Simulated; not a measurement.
All-electron atom: Db+ in [Rn] 5f14 6d1 7s2 6f1 (not the ground configuration). Method: scalar-relativistic Kohn-Sham, r2SCAN, spin-unpolarised, spherical densities, finite nucleus; meta-GGA in the generalised Kohn-Sham scheme; Fermi nuclear charge, rms radius 5.96 fm (estimated from 0.836 A^(1/3) + 0.57 fm); computed with a radial shooting solver on a logarithmic mesh with Libxc functionals.

Unscreened Slater integrals over Kohn-Sham orbitals (eV). Empty in this configuration: 7p.

| integral | value |
|---|---|
| F0(6f,6f) | 2.9295 |
| F2(6f,6f) | 1.5644 |
| F4(6f,6f) | 1.0275 |
| F6(6f,6f) | 0.75447 |
| F0(6f,6d) | 3.7502 |
| F2(6f,6d) | 0.56930 |
| F4(6f,6d) | 0.20714 |
| G1(6f,6d) | 0.24016 |
| G3(6f,6d) | 0.14343 |
| G5(6f,6d) | 0.10000 |
| F0(6f,7s) | 3.7267 |
| G3(6f,7s) | 0.28624 |
| F0(6f,5f) | 3.7788 |
| F2(6f,5f) | 0.13220 |
| F4(6f,5f) | 0.024739 |
| F6(6f,5f) | 0.012266 |
| G0(6f,5f) | 0.013853 |
| G2(6f,5f) | 0.014567 |
| G4(6f,5f) | 0.011131 |
| G6(6f,5f) | 0.0086591 |
| F0(6f,7p) | 3.6504 |
| F2(6f,7p) | 1.2190 |
| G2(6f,7p) | 0.76526 |
| G4(6f,7p) | 0.50422 |
| F0(6d,6d) | 11.585 |
| F2(6d,6d) | 6.1150 |
| F4(6d,6d) | 4.0574 |
| F0(6d,7s) | 9.8412 |
| G2(6d,7s) | 3.7204 |
| F0(6d,5f) | 14.563 |
| F2(6d,5f) | 4.2691 |
| F4(6d,5f) | 2.1371 |
| G1(6d,5f) | 1.8167 |
| G3(6d,5f) | 1.4882 |
| G5(6d,5f) | 1.1581 |
| F0(6d,7p) | 7.8349 |
| F2(6d,7p) | 3.0514 |
| G1(6d,7p) | 1.7960 |
| G3(6d,7p) | 1.3791 |
| F0(7s,7s) | 8.9120 |
| F0(7s,5f) | 11.297 |
| G3(7s,5f) | 0.56583 |
| F0(7s,7p) | 7.4156 |
| G1(7s,7p) | 3.9991 |
| F0(5f,5f) | 27.634 |
| F2(5f,5f) | 13.863 |
| F4(5f,5f) | 9.1310 |
| F6(5f,5f) | 6.7386 |
| F0(5f,7p) | 8.5747 |
| F2(5f,7p) | 1.3247 |
| G2(5f,7p) | 0.33915 |
| G4(5f,7p) | 0.30403 |
| F0(7p,7p) | 6.5774 |
| F2(7p,7p) | 3.5910 |

Derived for the open shells (J is the average intra-shell exchange parameter used in DFT+U). 6d: Racah B = F2/49 - 5 F4/441 = 0.07879 eV, C = 35 F4/441 = 0.3220 eV, C/B = 4.09, F4/F2 = 0.664, J = (F2 + F4)/14 = 0.7266 eV. 6f: F4/F2 = 0.657, F6/F2 = 0.482, J = (286 F2 + 195 F4 + 250 F6)/6435 = 0.1300 eV.

Run time: the calculation behind this needed 0.19 s of wall time on one thread (processor not recorded).
